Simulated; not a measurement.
Isomers of C₂H₆OSi₂, relaxed with PBE0-D4/def2-TZVP; electronic energies, one conformer each and not always the lowest. Functionals use def2-TZVPP; CBS adds triple-zeta CCSD(T) − MP2 to the MP2 limit of def2-TZVPP and def2-QZVPP.

Problem. Order them by energy at frozen-core CCSD(T)/CBS, lowest first. (Estimate.)
A. `O[SiH2]C#C[SiH3]`
B. `O=C=C([SiH3])[SiH3]`
C. `O=C1C[SiH]1[SiH3]`
D. `C[SiH]1[SiH2]C1=O`
E. `O[SiH]1C=C1[SiH3]`
F. `[SiH3]C1=C[SiH2]O1`

Solution. A (0.0 kJ/mol), E (43.1 kJ/mol), B (59.4 kJ/mol), F (68.1 kJ/mol), C (218.2 kJ/mol), D (236.7 kJ/mol).

Problem. How do B2PLYP, B3LYP-D4, r2SCAN-D4, B3LYP place them (kJ/mol, against `O[SiH2]C#C[SiH3]`)? (An estimate is asked.)

Solution. The program gave:
```csv
isomer,B2PLYP,B3LYP-D4,r2SCAN-D4,B3LYP
`O=C1C[SiH]1[SiH3]`,215.0,196.1,174.1,199.7
`O=C=C([SiH3])[SiH3]`,45.7,32.0,20.8,38.5
`[SiH3]C1=C[SiH2]O1`,73.1,63.0,49.1,69.2
`O[SiH]1C=C1[SiH3]`,50.7,42.9,26.8,48.1
`C[SiH]1[SiH2]C1=O`,234.4,207.7,191.9,215.9
```

B3LYP here is the variant with VWN-RPA as its local correlation; programs differ in this.

Wall-clock times of runs on species here (11 atoms): PBE0-D4/def2-TZVPP single point (6 runs), 3.2 to 3.8 s each; PBE0-D4/def2-TZVP vibrational analysis (3 runs), 2.5 to 2.8 min each. They ran on 4 threads of Arm Neoverse V1 or Arm Neoverse V2 (where recorded). Some hosts were shared, so the times are rough. The program was a development build.
